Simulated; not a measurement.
Reactions of C2H6Si, SMILES `CC[SiH]`.

Program: an electronic-structure code. Geometries: PBE0-D4/def2-TZVP. ΔE: electronic, gas phase. CCSD(T)/CBS is the MP2 limit (def2-TZVPP, def2-QZVPP) plus CCSD(T) − MP2 in def2-TZVPP, frozen cores. This one scheme is used for every species, atoms too. No spin–orbit coupling; open shells (•) take unrestricted orbitals. Spin–orbit coupling would lower the free atoms: a little for C, Si. Each species was taken in one conformer, which may not be the lowest.

Task: Order these by ΔE at CCSD(T)/CBS, lowest first. (An estimate is asked.)
A. `CC[SiH]` → 2 C• + 6 H• + Si•
B. `CC[SiH]` + CH₃OH → `CO[SiH]` + ethane
C. `CC[SiH]` + `O[SiH2]PO` → `O[SiH]` + `CC[SiH2]PO`
D. `CC[SiH]` + `NB[SiH2][SiH3]` → `CC[Si]N` + `B[SiH2][SiH3]`
E. `CC[SiH]` → `[CH2]` (triplet) + `C[SiH]`
F. `CC[SiH]` → `[SiH2]` + ethylene
G. `CC[SiH]` + H₂ → `[SiH2]` + ethane
H. `CC[SiH]` + HCl → `[SiH]Cl` + ethane

Result: B (-154.3 kJ/mol), H (-142.3 kJ/mol), C (-53.6 kJ/mol), G (-28.0 kJ/mol), D (+22.3 kJ/mol), F (+137.4 kJ/mol), E (+423.8 kJ/mol), A (+3139.1 kJ/mol).

Largest T1 diagnostic: 0.016, for `O[SiH]`.

Wall times of runs on species here (2 to 14 atoms): PBE0-D4/def2-TZVPP single point (17 runs), 0.05 to 4.4 s each; MP2/def2-QZVPP single point (7 runs), 11 to 43 s each. They ran on 2 to 4 threads of various AMD EPYC, Arm Neoverse and Intel Xeon processors (where recorded). Some hosts were shared with other jobs. The program was a development build.
